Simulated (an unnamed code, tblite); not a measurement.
Cost and result up the ladder for (NaMe)2 ring (C₂H₆Na₂) (10 atoms). Charge 0, multiplicity 1. Geometry: r2SCAN-D4/def2-SVP.

```xyz
10

Na    0.6557    0.8311    0.8205
C    -1.6760    1.2174    0.1061
Na   -0.6503   -0.8216   -0.8445
C     1.6727   -1.2223   -0.1008
H    -2.3443    1.0179    0.9729
H    -1.4761    2.3114    0.1826
H    -2.3753    1.1842   -0.7614
H     1.8044   -1.8060   -1.0413
H     2.6593   -0.7091   -0.0238
H     1.7298   -2.0030    0.6898
```

The unnamed code on 4 threads of Intel Xeon on a shared host; xTB runs through tblite. Times are rough, summed over both states, and most runs start from the orbitals of an earlier one. PBE0-D4/def2-TZVP serves as the yardstick here, not as an exact answer. The other state is a triplet.

The xTB rows come from tblite.

xTB has no spin-polarisation term.

| level | functions | wall time | vertical triplet (eV) | difference from PBE0-D4/def2-TZVP (eV) |
| --- | --- | --- | --- | --- |
| GFN2-xTB | 22 | – | 2.08 | -0.89 |
| GFN1-xTB | 28 | – | 3.94 | 0.97 |
| PBE-D4/def2-TZVP (with forces) | 162 | 7.3 s | 2.66 | -0.31 |
| PBE0-D4/def2-TZVP | 162 | 9.2 s | 2.97 | 0.00 |
| r2SCAN-D4/def2-TZVP | 162 | 11 s | 2.83 | -0.14 |
